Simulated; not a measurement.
Reactions of `C[SiH](I)C=N`.

Gas-phase electronic energies from the program, PBE0-D4/def2-TZVP geometries. CCSD(T)/CBS adds triple-zeta CCSD(T) − MP2 to the extrapolated MP2 energy (def2 sets, frozen cores). This one scheme is used for every species. Elements past krypton have def2 core potentials. For Br, I outer-core shells are correlated without core-valence functions, which leaves a few kJ/mol of doubt a bond. Scalar relativity is left out up to krypton. Each species was taken in one conformer, which may not be the lowest.

(1) Order these by ΔE at CCSD(T)/CBS, lowest first. (Best estimate.)
A. `C[SiH](I)C=N` + HCl → `C[SiH](Cl)I` + `C=N`
B. `C[SiH](I)C=N` + H–F → `C[SiH](F)C=N` + HI
C. `C[SiH](I)C=N` + H₂ → `C[SiH2]C=N` + HI
D. `C[SiH](I)C=N` → `N=CI` + `C[SiH]`
E. `C[SiH](I)C=N` + H–F → `C[SiH](F)I` + `C=N`
F. `C[SiH](I)C=N` + fluoromethane → `C[SiH](I)CF` + `C=N`
G. `C[SiH](I)C=N` + `BC(C)[SiH3]` → `C[SiH]([SiH3])I` + `BC(C)C=N`
H. `C[SiH](I)C=N` + `N=C(N)Br` → `C[SiH](N)C=N` + `N=C(Br)I`

Largest T1 diagnostic: 0.012, for `C[SiH]`.

Results:

(1) E (-33.2 kcal/mol), A (-24.5 kcal/mol), B (-8.9 kcal/mol), F (+2.5 kcal/mol), G (+4.7 kcal/mol), H (+15.8 kcal/mol), C (+19.9 kcal/mol), D (+86.2 kcal/mol).

Wall times of runs on species here: PBE0-D4/def2-TZVP vibrational analysis (16 runs), 0.15 s to 3 min each. They ran on 2 to 4 threads of various Arm Neoverse and Intel Xeon processors (where recorded). Some shared hosts; development build.
